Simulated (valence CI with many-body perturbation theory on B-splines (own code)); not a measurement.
Run record, Rn⁷²⁺

Computed by configuration interaction combined with many-body perturbation theory (CI+MBPT): four valence electrons over a frozen Dirac-Fock core [Ne], radial functions for each j: 11 s, 11 p, 10 d, 8 f, 5 g, 2 h, with the one-electron correlation potential Σ1 (screened to all orders), the two-electron term Σ2, the three-electron term Σ3, Breit, model QED; selected single and double excitations, second order for the rest, scaled by the run's own slope (own B-spline code, finite nucleus).

Command, and the settings that its task file holds:

```sh
python run_cv.py task.json out
```

```
atom Rn  Z=86  mass_number=222  rms_radius_fm=5.6915
core [Ne]
valence 3s2 3p2
avg = 1
basis = M
breit = 1
cap = 32000
capref = 2000
cscale = 1
de = 0.0
dress = 0
eps = 2e-08
extrap = 1
h = 0.27
hh = 1
l2 = 3
lcore = 6
maxit = 60
n2 = 5
natural = 1
nlev = 150
nno = [5, 5, 5, 4, 2, 1]
nroot = 36
nsp = [6, 6, 5, 4, 3, 1]
pt2 = 1
qed = 1
rpa = 1
s1 = 1
s2 = 1
s3 = 1
screen = 1
tol = 2e-05
whole = 1
```

It took 90 s on 1 thread of Arm Neoverse V2, on a shared host.

Log. The first blocks belong to the next ion, which gives the ionisation energy. Fields: 2J, parity (1 odd), roots, reference size, generating configurations, candidates as configurations/state functions, variational space P, stored matrix elements, Davidson steps; e2 is the range of second-order energies in hartree. The first line gives the box (bohr), its intervals, the orbitals and the steps of their self-consistent field. Window is the range of levels sought, series limit the energy at which the first omitted orbital would enter, core excitation an estimate of the first excitation out of the core, left out the lowest levels not solved, and shifts from estimates the range by which levels moved from their first estimate, all in cm⁻¹.

```
rmax 2.6 intervals 56 orbitals 83 references ['3s2 3p2', '3s2 3p 3d', '3s 3p3', '3s2 3d2', '3s 3p2 3d'] scf 2 t 0.7
2J=1 par=1 roots 2 ref 37 generators 3 cand 4466/6636 P 2097/3134 nnz 1.8e+06 it 5
2J=1 par=1 roots 2 ref 37 generators 7 cand 3749/5795 P 2593/3934 nnz 2.7e+06 it 4
   second order: generators 8 cand 3253/4995 e2 -0.00001 -0.00000
reference levels 1212, estimated 405, window 23891773 1/cm; series limit 65525823, core excitation 91218842
2J=0 par=0 roots 13 ref 61 generators 16 cand 16695/29502 P 4152/6400 nnz 2.8e+06 it 5
2J=0 par=0 roots 13 ref 61 generators 22 cand 14245/25663 P 13398/22605 nnz 2.9e+07 it 7
   second order: generators 27 cand 15954/34273 e2 -0.00004 -0.00000
2J=2 par=0 roots 18 ref 125 generators 16 cand 20753/84531 P 1989/6399 nnz 4.4e+06 it 5
2J=2 par=0 roots 18 ref 125 generators 19 cand 19656/81053 P 8417/32000 nnz 6.9e+07 it 8
   second order: generators 24 cand 23663/119609 e2 -0.00070 -0.00022
2J=4 par=0 roots 27 ref 164 generators 25 cand 22175/120516 P 1866/6400 nnz 4.6e+06 it 5
2J=4 par=0 roots 27 ref 164 generators 28 cand 21452/118404 P 7629/31989 nnz 6.6e+07 it 8
   second order: generators 36 cand 29357/212858 e2 -0.00303 -0.00077
2J=4 par=1 roots 25 ref 164 generators 20 cand 22221/120757 P 1701/6399 nnz 4.6e+06 it 6
2J=4 par=1 roots 25 ref 164 generators 25 cand 21485/118090 P 7265/31994 nnz 7e+07 it 7
   second order: generators 28 cand 23644/164089 e2 -0.00446 -0.00075
2J=2 par=1 roots 23 ref 134 generators 20 cand 20768/84745 P 2150/6399 nnz 4e+06 it 5
2J=2 par=1 roots 23 ref 134 generators 25 cand 19627/81418 P 9038/31994 nnz 6.4e+07 it 6
   second order: generators 33 cand 24716/130635 e2 -0.00219 -0.00043
2J=6 par=1 roots 19 ref 138 generators 16 cand 22482/133743 P 1798/6397 nnz 4.5e+06 it 7
2J=6 par=1 roots 19 ref 138 generators 20 cand 21481/130424 P 7109/32000 nnz 7e+07 it 8
   second order: generators 27 cand 28378/226692 e2 -0.00349 -0.00121
2J=6 par=0 roots 16 ref 123 generators 12 cand 22500/133488 P 1558/6399 nnz 5e+06 it 5
2J=6 par=0 roots 16 ref 123 generators 17 cand 21644/130146 P 6403/32000 nnz 7.5e+07 it 7
   second order: generators 22 cand 27484/216213 e2 -0.00215 -0.00092
2J=0 par=1 roots 10 ref 50 generators 12 cand 16623/29128 P 3965/6400 nnz 3.2e+06 it 4
2J=0 par=1 roots 10 ref 50 generators 17 cand 14256/25278 P 13317/23740 nnz 3.4e+07 it 5
   second order: generators 18 cand 9237/17973 e2 -0.00003 -0.00000
2J=8 par=1 roots 12 ref 86 generators 9 cand 21291/124623 P 1704/6400 nnz 4.5e+06 it 7
...
2J=10 par=0 roots 3 ref 28 generators 8 cand 16200/95536 P 6448/31999 nnz 8.6e+07 it 5
   second order: generators 9 cand 11696/69934 e2 -0.00051 -0.00015
2J=10 par=1 roots 4 ref 39 generators 5 cand 16106/95468 P 2048/6400 nnz 4.3e+06 it 5
2J=10 par=1 roots 4 ref 39 generators 9 cand 16107/95662 P 6747/31989 nnz 8.1e+07 it 8
   second order: generators 10 cand 11408/70073 e2 -0.00055 -0.00025
2J=12 par=1 roots 1 ref 12 generators 2 cand 8452/51225 P 2045/6400 nnz 5.1e+06 it 4
2J=12 par=1 roots 1 ref 12 generators 2 cand 7362/47336 P 4350/19607 nnz 4.6e+07 it 4
   second order: generators 4 cand 13320/80189 e2 -0.00010 -0.00010
left out: unestimated 34632648, estimated 25323330, shifts from estimates -40 to 195
operators 0.7
```

The Davidson iterations converged.

No measured spectrum was set against this ion. As an estimate, large intervals hold to a few tenths of a per cent, small ones and those within an open d or f shell to about a per cent. Among the levels kept, up to 590 cm⁻¹ of a level comes from second order outside the variational space, and about a tenth of that is noise between levels of different J, which matters for small intervals.

- Valence energy: -1462.865 hartree
- Ionisation energy: 9609.6 eV (NIST: 9610 ± 70 eV (theoretical))
- Reference configurations for the orbitals: 3s2 3p2, 3s2 3p 3d, 3s 3p3, 3s2 3d2, 3s 3p2 3d
- Radial orbitals: 83
- Box radius: 2.582 bohr
- Largest variational space: 32000
- Lowest levels: (3s^2 3p1/2^2) J=0 0.00, (3s^2 3p1/2 3p3/2) J=1 5901.2, (3s^2 3p1/2 3p3/2) J=2 5988.6, (3s 3p1/2^2 3p3/2) J=2 7655.1, (3s 3p1/2^2 3p3/2) J=1 7902.6, (3s^2 3p1/2 3d3/2) J=2 8048.7, (3s^2 3p1/2 3d3/2) J=1 8511.6, (3s^2 3p1/2 3d5/2) J=2 9559.5, (3s^2 3p1/2 3d5/2) J=3 9578.0, (3s 3p1/2^2 3d3/2) J=1 9846.9, (3s 3p1/2^2 3d3/2) J=2 9921.5, (3s 3p1/2^2 3d5/2) J=3 11312, (3s 3p1/2^2 3d5/2) J=2 11450, (3s^2 3p3/2^2) J=2 11963 × 10³ cm⁻¹

Levels are named by their leading jj configuration (3d3/2^4 stands for four electrons in 3d with j = 3/2), which in mixed levels can hold well under half, so a name can repeat and another be missing.
